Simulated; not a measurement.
Name a neutral molecule of B, C, N, O and H with HOMO energy (B3LYP/def2-TZVPP) between -7.65 and -7.35 eV and size of the dipole moment (B3LYP/def2-TZVPP) between 1.20 and 1.50 D (PBE0-D4/def2-TZVP geometry).

`OBNCO` (-7.52 eV, 1.44 D); `BN=CO` (-7.63 eV, 1.28 D). Other molecules can fit too; these were computed, each in one conformer that needn't be the lowest.

B3LYP here is the variant with VWN-RPA as its local correlation; programs differ in this.

Wall-clock time of a run on species here: PBE0-D4/def2-TZVP vibrational analysis, 2 min. It ran on 2 threads of Arm Neoverse N1. Shared host; development build.
